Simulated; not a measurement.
Results of a calculation; reference values are marked as such.
Excited configurations of neutral dubnium: one electron is placed in a higher orbital outside [Rn] 5f14 6d2 7s2. The ground configuration is [Rn] 5f14 6d3 7s2. Level of theory: scalar-relativistic Kohn-Sham, PBE, spin-polarised, spherical densities, finite nucleus; open shells are filled with parallel spins first (spin-orbit coupling, left out, can overturn this in heavy ions); Fermi nuclear charge, rms radius 5.96 fm (estimated from 0.836 A^(1/3) + 0.57 fm) (a radial shooting solver on a logarithmic mesh with Libxc functionals). Excitation = E - E(ground); binding = E(ion) - E, where the ion is the core of charge +1; n* = 1/sqrt(2 binding) in atomic units, and the quantum defect is n - n*.

| outer orbital | excitation (eV) | binding (eV) | n* | quantum defect | eigenvalue (eV) | <r> (bohr) |
|---|---|---|---|---|---|---|
| 7p | 2.576 | 4.598 | 1.720 | 5.280 | -2.419 | 4.602 |
| 7d | 5.539 | 1.634 | 2.885 | 4.115 | -0.804 | 10.48 |
| 7f | 6.485 | 0.689 | 4.445 | 2.555 | -0.405 | 27.50 |

The Delta-SCF ionisation energy is 7.173 eV (NIST Atomic Spectra Database: 6.8 eV, theoretical). Self-interaction in the functional shifts the binding energies and quantum defects, so they are the method's values and not measured ones. Open shells are spherical and high-spin; term and fine-structure splittings are not resolved. Spin-orbit splitting is averaged out at the scalar-relativistic level.

Run times: 5 timed runs behind this took 0.28 to 0.65 s of wall time each (median 0.3 s), on one thread (processor not recorded).
